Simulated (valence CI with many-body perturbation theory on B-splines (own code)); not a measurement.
E1 line list for Ac8+

Level of theory: configuration interaction combined with many-body perturbation theory (CI+MBPT): three valence electrons over a frozen Dirac-Fock core [Xe] 4f14 5d10, a basis of 7 s, 7 p, 7 d, 7 f, 4 g, 2 h functions for each j, with the one-electron correlation potential Σ1 (screened to all orders), the two-electron term Σ2, the three-electron term Σ3, Breit, model QED; selected single and double excitations, second order for the rest, scaled by the run's own slope (own B-spline code, finite nucleus).

No measured levels were compared; by estimate levels hold to about 250 cm⁻¹ or 0.2 % of their energy and the worst to 1 %, as in measured heavy ions of charge 2 to 7; those with d or f electrons hold less well. The list stops below the first excitations out of the core.

Lines 101 to 150 of 238 in falling wavelength, among levels below 53.138 eV, chosen from the strongest by gf and those to the six lowest levels. Wavelengths and rates use the calculated energies, so an error of 600 cm⁻¹ moves a line at 96.03 nm by 0.58 % and its rate by three times that or more. Electric multipoles are in the length gauge, E1 and E2 with the static RPA response of the core. Weak lines are less certain than strong ones. Lines between different terms over intervals too small for the method are left out, as are lines whose strength nearly cancels. Where a level lies close to another of its J and parity, the split of strength between their lines is uncertain. The highest levels of a list are the least certain.

Levels are named by their leading jj configuration (3d3/2^4 stands for four electrons in 3d with j = 3/2), which in mixed levels can hold well under half, so a name can repeat and another be missing. Letters in brackets count levels of one name in rising energy.

```csv
λ vac (nm),Upper,Lower,A (s⁻¹),log gf,Branch %
96.03,(6s 6p1/2 6d3/2) J=5/2,(5f5/2 6s 6p1/2) J=5/2,4.46e+07,-1.43,1.8
95.31,(6s 6p1/2 6d3/2) J=3/2 [a],(6s^2 6d5/2) J=5/2,3.08e+07,-1.77,0.6
95.20,(6s 6p1/2 6d5/2) J=3/2,(5f7/2 6s 6p1/2) J=5/2 [a],6.20e+08,-0.47,2.7
91.96,(6s 6p1/2 6d5/2) J=5/2,(5f7/2 6s 6p1/2) J=7/2 [a],6.15e+08,-0.33,4.1
91.55,(6s^2 7p1/2) J=1/2,(6s 6p3/2^2) J=3/2,1.05e+08,-1.58,0.9
91.43,(6s^2 6d5/2) J=5/2,(5f7/2 6s^2) J=7/2,5.34e+08,-0.40,2.2
91.12,(6s^2 7p1/2) J=1/2,(6s 6p3/2^2) J=1/2,4.46e+07,-1.95,0.4
90.20,(6s 6p1/2 6d5/2) J=5/2,(6s 6p3/2^2) J=3/2,1.68e+07,-1.91,0.1
89.28,(6s 6p1/2 6d3/2) J=5/2,(6s^2 6d5/2) J=5/2,6.38e+04,-4.34,0.0
87.87,(6s^2 6d5/2) J=5/2,(5f5/2 6s^2) J=5/2,7.76e+06,-2.27,0.0
87.44,(6s 6p1/2 6d3/2) J=3/2 [b],(6s 6p3/2^2) J=3/2,6.02e+07,-1.56,0.2
87.30,(6s 6p1/2 6d5/2) J=5/2,(5f5/2 6s 6p1/2) J=5/2,4.18e+07,-1.54,0.3
87.04,(6s 6p1/2 6d3/2) J=3/2 [b],(6s 6p3/2^2) J=1/2,3.11e+06,-2.85,0.0
85.96,(6s 6p1/2 6d3/2) J=1/2,(6s 6p3/2^2) J=3/2,8.03e+07,-1.75,0.2
85.76,(6s 6p1/2 6d5/2) J=3/2,(6s 6p3/2^2) J=3/2,4.90e+06,-2.67,0.0
85.58,(6s 6p1/2 6d3/2) J=1/2,(6s 6p3/2^2) J=1/2,2.41e+07,-2.28,0.1
85.38,(6s 6p1/2 6d5/2) J=3/2,(6s 6p3/2^2) J=1/2,5.72e+03,-5.60,0.0
85.30,(5f5/2 6s 6p1/2) J=5/2,(5f7/2 6s^2) J=7/2,5.34e+07,-1.46,3.4
84.72,(6s 6p1/2 6d3/2) J=3/2 [b],(5f5/2 6s 6p1/2) J=5/2,1.86e+05,-4.10,0.0
83.14,(6s 6p1/2 6d5/2) J=3/2,(5f5/2 6s 6p1/2) J=5/2,2.11e+07,-2.06,0.1
82.38,(6s 6p1/2 6p3/2) J=3/2 [a],(6s^2 6p3/2) J=3/2,8.58e+07,-1.46,61.7
82.26,(6s 6p1/2 6d3/2) J=3/2 [a],(6s^2 6d3/2) J=3/2,2.18e+07,-2.05,0.4
82.19,(5f5/2 6s 6p1/2) J=5/2,(5f5/2 6s^2) J=5/2,1.13e+08,-1.16,7.1
81.69,(6s 6p1/2 6d5/2) J=5/2,(6s^2 6d5/2) J=5/2,1.81e+06,-2.96,0.0
81.28,(5f7/2 6s 6p1/2) J=7/2 [a],(5f7/2 6s^2) J=7/2,1.08e+04,-5.07,0.0
79.78,(6s 6p3/2^2) J=3/2,(5f5/2 6s^2) J=5/2,2.78e+07,-1.97,0.1
79.43,(6s 6p1/2 6d3/2) J=3/2 [b],(6s^2 6d5/2) J=5/2,1.91e+06,-3.14,0.0
78.45,(5f7/2 6s 6p1/2) J=7/2 [a],(5f5/2 6s^2) J=5/2,1.67e+08,-0.91,100.0
78.08,(5f7/2 6s 6p1/2) J=7/2 [b],(5f7/2 6s^2) J=7/2,2.48e+08,-0.74,42.7
78.04,(6s 6p1/2 6d5/2) J=3/2,(6s^2 6d5/2) J=5/2,1.12e+07,-2.39,0.0
77.89,(6s 6p1/2 6d3/2) J=3/2 [a],(6s 6p3/2^2) J=5/2,1.59e+05,-4.24,0.0
77.73,(6s 6p1/2 6d3/2) J=5/2,(6s^2 6d3/2) J=3/2,4.30e+08,-0.63,17.1
75.48,(5f7/2 6s 6p1/2) J=5/2 [a],(5f7/2 6s^2) J=7/2,5.57e+08,-0.54,14.2
75.47,(5f7/2 6s 6p1/2) J=7/2 [b],(5f5/2 6s^2) J=5/2,3.34e+08,-0.64,57.3
75.01,(5f7/2 6s 6p1/2) J=9/2,(5f7/2 6s^2) J=7/2,4.97e+08,-0.38,100.0
74.52,(6s 6p1/2 6p3/2) J=5/2,(6s^2 6p3/2) J=3/2,5.49e+08,-0.56,99.9
73.82,(6s 6p1/2 6d3/2) J=5/2,(6s 6p3/2^2) J=5/2,9.83e+06,-2.32,0.4
73.04,(5f7/2 6s 6p1/2) J=5/2 [a],(5f5/2 6s^2) J=5/2,4.83e+08,-0.63,12.3
72.77,(6s^2 7p1/2) J=1/2,(6s^2 6d3/2) J=3/2,3.89e+09,-0.21,34.1
72.35,(6p1/2^2 6p3/2) J=3/2,(6s 6p1/2 6p3/2) J=1/2,4.91e+08,-0.81,4.3
72.12,(5f5/2 6s 6p1/2) J=3/2,(5f5/2 6s^2) J=5/2,9.59e+08,-0.52,9.6
71.92,(6s 6p1/2 6d5/2) J=5/2,(6s^2 6d3/2) J=3/2,7.64e+05,-3.45,0.0
71.39,(6s 6p1/2^2) J=1/2,(6s^2 6p1/2) J=1/2,1.20e+09,-0.74,99.7
70.15,(6s 6p1/2 6d3/2) J=3/2 [b],(6s^2 6d3/2) J=3/2,4.37e+08,-0.89,1.2
69.87,(5f7/2 6s 6p1/2) J=7/2 [c],(5f7/2 6s^2) J=7/2,8.22e+08,-0.32,77.5
69.86,(5f7/2 6s 6p1/2) J=5/2 [b],(5f7/2 6s^2) J=7/2,3.28e+08,-0.84,21.0
69.20,(6s 6p1/2 6d3/2) J=1/2,(6s^2 6d3/2) J=3/2,2.04e+09,-0.53,4.6
69.07,(6s 6p1/2 6d5/2) J=3/2,(6s^2 6d3/2) J=3/2,6.10e+06,-2.76,0.0
69.06,(6p1/2^2 6p3/2) J=3/2,(6s 6p1/2 6p3/2) J=3/2 [b],7.35e+08,-0.68,6.4
68.55,(6s 6p1/2 6d5/2) J=5/2,(6s 6p3/2^2) J=5/2,5.26e+07,-1.65,0.4
```

(1) How does gf follow from A for the line at 69.86 nm?

## Answers

(1) gf = 1.4992 × (2J+1)_upper × A / σ², with σ = 143138 cm⁻¹ and 2J+1 = 6: gf = 0.144.

The calculation behind this took 91 s of wall time on one thread of Intel Xeon at 2.3 GHz. The host was shared with other jobs.
